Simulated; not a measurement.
A set of 12 reactions (redistribution), with CCSD(T)/CBS values in kJ/mol:

| reaction | ΔE |
| --- | --- |
| `CC(F)[SiH2]F` + `CB(N)[SiH2]O` → `CC(F)[SiH2]N` + `CB(F)[SiH2]O` | 81.5 |
| `[CH3][GeH2][TeH]` + `[OH][Al]([F])[Br]` → `[OH][Al]([F])[TeH]` + `[CH3][GeH2][Br]` | 25.2 |
| `NC(S)[SiH2]Cl` + `O=C=N[SiH3]` → `O=C=N[SiH2]Cl` + `NC([SiH3])S` | -5.5 |
| `B[O][AlH][OH]` + `BCN[SiH3]` → `[OH][AlH][CH2]N[SiH3]` + `BOB` | 43.4 |
| `[CH3][GeH2][TeH]` + `O[Si](O)(O)F` → `O[Si](O)(O)[TeH]` + `[CH3][GeH2][F]` | 112.7 |
| `C[SiH2]BBr` + `B[CH2][SnH2][Cl]` → `Cl[SiH2]BBr` + `B[CH2][SnH2][CH3]` | 12.1 |
| `[SH][Ti]([Cl])([Cl])[Cl]` + `C[S][Zn][Cl]` → `[Cl][Ti]([Cl])([Cl])[Cl]` + `C[S][Zn][SH]` | -13.1 |
| `O=C=N[SiH](F)Cl` + `[SiH3][S][GeH3]` → `F[SiH](Cl)[S][GeH3]` + `O=C=N[SiH3]` | 6.9 |
| `CC(F)[SiH2]F` + `N[SiH2][AlH2]` → `N[SiH2][SiH2]F` + `C[CH](F)[AlH2]` | 18.9 |
| `CSB(O)Cl` + `C[SiH2]B(F)Cl` → `C[SiH2]B(O)Cl` + `CSB(F)Cl` | 0.2 |
| `C[SiH2]BBr` + `[CH3][Ga]([Cl])[Cl]` → `CB[SiH2]C` + `[Cl][Ga]([Cl])[Br]` | -16.7 |
| `C[O][SnH2][S]C` + `[NH2][Ti]([Cl])([Cl])[Cl]` → `C[O][SnH2][NH2]` + `C[S][Ti]([Cl])([Cl])[Cl]` | 33.3 |

Program: an electronic-structure code. Geometries: PBE0-D4/def2-TZVP. ΔE: electronic, gas phase. CCSD(T)/CBS adds triple-zeta CCSD(T) − MP2 to the extrapolated MP2 energy (def2 sets, frozen cores). This one scheme is used for every species. DFT in def2-TZVPP. B3LYP here is the variant with VWN-RPA as its local correlation; programs differ in this. Elements past krypton have def2 core potentials. For Br, Ga, Ge, Sn, Te, Ti outer-core shells are correlated without core-valence functions, which leaves a few kJ/mol of doubt a bond. Scalar relativity is left out up to krypton. Each species was taken in one conformer, which may not be the lowest.

Q: Give the mean, mean absolute and largest difference (level minus CCSD(T)/CBS, kJ/mol) for: PBE-D4, r2SCAN-D4, B3LYP-D4, ωB97X-V, ωB97M-V, PBE0, MP2/def2-TZVPP, SCS-MP2/def2-TZVPP, CCSD/def2-TZVPP, HF/def2-QZVPP, MP2/def2-QZVPP, SCS-MP2/def2-QZVPP, MP2/CBS(def2), CCSD/CBS(def2). (An estimate is asked.)

A: The calculation gave: 
```json
{"level": "PBE-D4", "mean": "-3.2", "mean absolute": "4.1", "largest": "-15.8"}
{"level": "r2SCAN-D4", "mean": "-1.2", "mean absolute": "3.2", "largest": "-8.6"}
{"level": "B3LYP-D4", "mean": "-1.0", "mean absolute": "3.8", "largest": "-9.8"}
{"level": "ωB97X-V", "mean": "-1.4", "mean absolute": "4.5", "largest": "10.6"}
{"level": "ωB97M-V", "mean": "-1.3", "mean absolute": "3.4", "largest": "-8.9"}
{"level": "PBE0", "mean": "-1.3", "mean absolute": "3.6", "largest": "-9.3"}
{"level": "MP2/def2-TZVPP", "mean": "-1.7", "mean absolute": "2.4", "largest": "-14.5"}
{"level": "SCS-MP2/def2-TZVPP", "mean": "-1.2", "mean absolute": "2.2", "largest": "-8.1"}
{"level": "CCSD/def2-TZVPP", "mean": "0.5", "mean absolute": "2.9", "largest": "8.5"}
{"level": "HF/def2-QZVPP", "mean": "3.2", "mean absolute": "10.0", "largest": "-27.0"}
{"level": "MP2/def2-QZVPP", "mean": "-1.1", "mean absolute": "2.2", "largest": "-13.1"}
{"level": "SCS-MP2/def2-QZVPP", "mean": "-0.7", "mean absolute": "1.9", "largest": "-6.4"}
{"level": "MP2/CBS(def2)", "mean": "-0.8", "mean absolute": "2.5", "largest": "-12.0"}
{"level": "CCSD/CBS(def2)", "mean": "1.4", "mean absolute": "2.1", "largest": "11.0"}
```

The largest T1 diagnostic in the set is 0.026, for `[SH][Ti]([Cl])([Cl])[Cl]` (customary mark 0.02).

CCSD(T)/CBS is a level of theory with its own doubt, and the functionals carry their triple-zeta basis error, so these figures describe this set and don't rank the functionals.

Wall-clock times of runs on species here (4 to 13 atoms): PBE-D4/def2-TZVPP single point (44 runs), 1.1 to 6.5 s each on 2 to 8 threads, plus one NVIDIA H100 GPU for one of the runs; B3LYP-D4/def2-TZVPP single point (44 runs), 2.5 to 13 s each on 2 to 8 threads, plus one NVIDIA H100 GPU for one of the runs; wB97X-V/def2-TZVPP single point (44 runs), 2.1 to 18 s each on 2 to 8 threads, plus one NVIDIA H100 GPU for one of the runs; CCSD(T)/def2-QZVPP single point (3 runs), 4.8 to 71 s each on 2 to 4 threads, plus one NVIDIA H100 GPU for 2 of the runs; PBE0-D4/def2-TZVP relaxation (44 runs), 12 s to 2.1 min each on 2 to 8 threads, plus one NVIDIA H100 GPU for 2 of the runs; CCSD(T)/def2-TZVPP single point (42 runs), 2.3 s to 5.7 min each on 2 to 8 threads, plus one NVIDIA H100 GPU for 4 of the runs. They ran on various AMD EPYC, Arm Neoverse and Intel Xeon processors (where recorded). Some hosts and some GPUs were shared with other jobs. The program was a development build.
